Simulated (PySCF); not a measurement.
Computed with PySCF with B3LYP-D3(BJ)/def2-TZVP // TPSS-D3(BJ)/def2-SVP. Isolated molecules, 0 K electronic values unless said otherwise. B3LYP has the VWN-RPA correlation part, as in Gaussian. 

Reference species: [Os(Cl)4]- (charge -1, multiplicity 2).

* **highest occupied spin orbital**: -1.71 eV
* **spin population on the central atom (Mulliken)**: 0.88

Changed species: [Zr(Cl)4]- (M = Zr, multiplicity 2; the reference has M = Os, multiplicity 2).

Question: Predict the effect on the highest occupied spin orbital and spin population on the central atom (Mulliken).

Answer: the highest occupied spin orbital increases by 1.18 eV, to -0.53 eV; the spin population on the central atom (Mulliken) increases by 0.11, to 0.99.
